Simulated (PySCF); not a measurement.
One of the candidates below gave these computed data.

All candidates are C4H5F3SSi.

- Rotational structure: rotational constants A, B, C: 1.304, 0.790, 0.568 GHz [GFN2-xTB]
- Triplet: lowest triplet excitation (Tamm–Dancoff): 4.88 eV [TDA CAM-B3LYP/def2-SVPD]
- 13C NMR: chemical shifts (computed TMS as zero) by class: 137.9 (1 C), 119.1 (1 C), 80.7 (1 C), 5.9 (1 C) ppm [GIAO PBE0/pcSseg-1]
- 1H NMR: chemical shifts (computed TMS as zero) by class: 5.02 (1 H), 2.18 (3 H), 1.22 (1 H) ppm [GIAO PBE0/pcSseg-1]
- NMR, other nuclei: isotropic shieldings of nuclei other than C and H, by class: 248 (3 F), 393 (1 Si), 754 (1 S) ppm [GIAO PBE0/pcSseg-1]
- UV, first state: lowest singlet excitation: 5.75 eV (215 nm, f = 0.003) [TDDFT CAM-B3LYP/def2-SVPD]
- Dipole: 3.36 D [CAM-B3LYP/def2-SVPD]

Electronic properties: PySCF, gas phase, density fitting. Levels stand in brackets. One conformer (not necessarily the lowest) at the GFN2-xTB geometry, without solvent, vibrations or thermal averaging. Each NMR value is the plain mean over a class of atoms that symmetry, rotation or inversion makes alike.

Problem. Which candidate is it?
A. `FCC(=C=S)[SiH2]C(F)F`
B. `C#CCS[SiH2]C(F)(F)F`
C. `FC(F)=C(F)S[C@H]1C[SiH2]1`
D. `FC(F)(F)CC1=C[SiH2]S1`
E. `CC#C[Si@@H](S)C(F)(F)F`

Solution. E. It is `CC#C[Si@@H](S)C(F)(F)F`. Numbering: `[CH3:1][C:2]#[C:3][Si@@H:4]([SH:5])[C:6]([F:7])([F:8])[F:9]`. Its formula, C4H5F3SSi, gives 2 degrees of unsaturation: 0 rings and 2 π bonds in the structure found. 4 carbons fall into 4 classes; from least to most shielded: CF3 carbon [C6] (137.9 ppm), alkyne carbon [C2] (119.1 ppm), alkyne carbon [C3] (80.7 ppm), propargylic carbon [C1] (5.9 ppm). Hydrogen classes from least to most shielded: 1 H on an SiH silicon, Si4 (5.02 ppm), 3 H on a propargylic carbon, C1 (2.18 ppm), 1 H on a sulfur bonded to Si and H, S5 (1.22 ppm). The other shieldings belong to: 248 ppm, fluorine of a CF3 group [F7/F8/F9]; 393 ppm, SiH silicon [Si4]; 754 ppm, sulfur bonded to Si and H [S5]. The optimised geometry has point group C1 and is an asymmetric top.

The others, at the same levels:
- `FC(F)=C(F)S[C@H]1C[SiH2]1` fails: its computed 13C shifts are 168.2 (1 C), 145.9 (1 C), 17.5 (1 C), 10.9 (1 C) ppm, 1H shifts are 2.88 (1 H), 2.72 (1 H), 2.60 (1 H), 1.50 (1 H), 1.10 (1 H) ppm and lowest singlet excitation is 4.93 eV (251 nm, f = 0.017) (against 5.75 eV).
- `FC(F)(F)CC1=C[SiH2]S1` fails: its computed 13C shifts are 169.9 (1 C), 134.1 (1 C), 121.4 (1 C), 46.8 (1 C) ppm, 1H shifts are 5.56 (1 H), 5.41 (2 H), 3.13 (2 H) ppm and rotational constant A is 2.702 GHz (against 1.304 GHz).
- `C#CCS[SiH2]C(F)(F)F` fails: its computed 13C shifts are 137.5 (1 C), 83.7 (1 C), 83.4 (1 C), 19.7 (1 C) ppm, 1H shifts are 5.15 (2 H), 3.39 (2 H), 2.06 (1 H) ppm and lowest singlet excitation is 5.43 eV (228 nm, f = 0.001) (against 5.75 eV).
- `FCC(=C=S)[SiH2]C(F)F` fails: its computed 13C shifts are 236.4 (1 C), 126.0 (1 C), 82.0 (1 C), 57.8 (1 C) ppm, 1H shifts are 6.56 (1 H), 5.64 (2 H), 4.74 (2 H) ppm and lowest singlet excitation is 2.55 eV (487 nm, f = 0.000) (against 5.75 eV).

Each candidate is one conformer, not necessarily the lowest. The conformers computed, where there is a choice (atom-mapped SMILES and torsion angles):
- `[CH3:1][C:2]#[C:3][Si@@H:4]([SH:5])[C:6]([F:7])([F:8])[F:9]`: C3–Si4–C6–F7 50°, H–S5–Si4–C3 91°
- `[F:1][C:2]([F:3])=[C:4]([F:5])[S:6][C@H:7]1[CH2:8][SiH2:9]1`: C2–C4–S6–C7 -31°, C4–S6–C7–C8 -135°
- `[F:1][C:2]([F:3])([F:4])[CH2:5][C:6]1=[CH:7][SiH2:8][S:9]1`: F1–C2–C5–C6 -61°, C2–C5–C6–C7 1°
- `[CH:1]#[C:2][CH2:3][S:4][SiH2:5][C:6]([F:7])([F:8])[F:9]`: C2–C3–S4–Si5 -61°, C3–S4–Si5–C6 -176°, S4–Si5–C6–F7 6°
- `[F:1][CH2:2][C:3](=[C:4]=[S:5])[SiH2:6][CH:7]([F:8])[F:9]`: F1–C2–C3–C4 139°, C2–C3–Si6–C7 -175°, C3–Si6–C7–F8 67°

Wall-clock times with 14 atoms in the input: PBE0/pcSseg-1 NMR shielding (5 runs), 51 to 96 s each; TDDFT PBE0/def2-SVPD, 1.8 min; TDDFT CAM-B3LYP/def2-SVPD (4 runs), 1.9 to 2.5 min each. They ran on one thread of Arm Neoverse N1 or Intel Xeon at 2.5 GHz. Each time covers all that its run computed. The hosts were shared, so the times are rough.
